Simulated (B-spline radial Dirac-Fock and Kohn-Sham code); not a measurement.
**Form factor and incoherent scattering function of Se²⁻**

System: Se²⁻ in the configuration 1s2 2s2 2p6 3s2 3p6 3d10 4s2 4p6, inside a Watson sphere of charge +2 and radius 1.683 Å (a model of the Madelung potential; inside it an electron's potential energy is lowered by 17.1 eV).

Input file task.json (cfg lists n, l and occupation; rrms is the nuclear radius in fm):

```json
{"items": [{
  "Z": 34,
  "q": -2,
  "cfg": [[1, 0, 2], [2, 0, 2], [2, 1, 6], [3, 0, 2], [3, 1, 6], [3, 2, 10], [4, 0, 2], [4, 1, 6]],
  "A": 80,
  "rrms": 4.14,
  "watson": [2, 1.683],
  "do": ["scatter"],
  "s": [0.0, 0.05, 0.1, 0.15, 0.2, 0.25, 0.3, 0.35, 0.4, 0.45, 0.5, 0.6, 0.7, 0.8, 0.9, 1.0, 1.1, 1.2, 1.4, 1.6, 1.8, 2.0, 2.5, 3.0, 3.5, 4.0, 5.0, 6.0],
  "pz": [0, 0.1, 0.14, 0.21, 0.3, 0.43, 0.63, 0.91, 1.3, 1.9, 2.7, 3.9, 5.7, 8.2, 12.0, 17.0, 25.0, 36.0, 52.0, 75.0, 110.0],
  "hv_scatter": [1000, 5000, 8047.8, 17479.3, 20000, 30000, 100000, 1000000]
}]}
```

Command: `python xray_run.py task.json out`

Method: configuration-average Dirac-Fock orbitals. Computed with a radial atomic solver. f₀ is the Fourier transform of the spherical electron density, S the Waller-Hartree incoherent function, and s = sin θ/λ.

```tsv
s (Å⁻¹)	f₀	S
0	36.000	0.000
0.05	34.925	1.293
0.1	32.338	3.826
0.15	29.424	6.175
0.2	26.894	8.235
0.25	24.862	10.039
0.3	23.184	11.561
0.35	21.699	12.861
0.4	20.311	14.025
0.45	18.979	15.110
0.5	17.692	16.139
0.6	15.279	18.051
0.7	13.151	19.776
0.8	11.364	21.324
0.9	9.927	22.707
1	8.807	23.932
1.1	7.950	25.008
1.2	7.297	25.947
1.4	6.395	27.481
1.6	5.775	28.673
1.8	5.263	29.635
2	4.783	30.438
2.5	3.659	31.961
3	2.745	32.976
3.5	2.109	33.645
4	1.703	34.099
5	1.292	34.686
6	1.092	35.076
```

f₀ starts at the number of electrons, 36, and has fallen to half at s ≈ 0.49 Å⁻¹. The sum of ⟨r²⟩ over the electrons is 61.92 bohr².
